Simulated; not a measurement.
Reactions of `OCOB[SiH3]`.

Gas-phase electronic energies from the program, PBE0-D4/def2-TZVP geometries. CCSD(T)/CBS adds triple-zeta CCSD(T) − MP2 to the extrapolated MP2 energy (def2 sets, frozen cores). This one scheme is used for every species. Functionals use def2-TZVPP. For Ga outer-core shells are correlated without core-valence functions, which leaves a few kJ/mol of doubt a bond. Scalar relativity is left out up to krypton. One conformer a species, not always the lowest.

```tsv
reaction	ωB97M-V (kJ/mol)	CCSD(T)/CBS(def2) (kJ/mol)
`OCOB[SiH3]` + SiH₄ → `[SiH3]BOC[SiH3]` + H₂O	-28	-36
`OCOB[SiH3]` + `N[SiH2]N` → `N[SiH2]NCO` + `OB[SiH3]`	-5	-7
`OCOB[SiH3]` + `OCO` → `OCO[SiH3]` + `BOCO`	-99	-98
`OCOB[SiH3]` + `BO` → `BOB[SiH3]` + `OCO`	35	31
`OCOB[SiH3]` + `O[BH][AlH2]` → `[AlH2][BH]O[SiH3]` + `BOCO`	-103	-104
`OCOB[SiH3]` + HCl → `[SiH3]BCl` + `OCO`	41	39
`OCOB[SiH3]` + `CSBO` → `CSBO[SiH3]` + `BOCO`	-111	-112
`OCOB[SiH3]` + `[NH2][GaH2]` → `[NH2][GaH][BH][SiH3]` + `OCO`	148	137
`OCOB[SiH3]` + `CN[SiH3]` → `CN([SiH3])B[SiH3]` + `OCO`	-9	-13
`OCOB[SiH3]` + `N=CS` → `N=CSCO` + `OB[SiH3]`	-19	-24
```

Largest T1 diagnostic: 0.015, for `[NH2][GaH][BH][SiH3]`.

Wall times of runs on species here (2 to 15 atoms): PBE0-D4/def2-TZVPP single point (24 runs), 0.2 to 5.5 s each; PBE0-D4/def2-TZVP vibrational analysis (19 runs), 0.8 s to 2.8 min each. They ran on 2 to 4 threads of various AMD EPYC, Arm Neoverse and Intel Xeon processors (where recorded). Some hosts were shared, so the times are rough. The program was a development build.
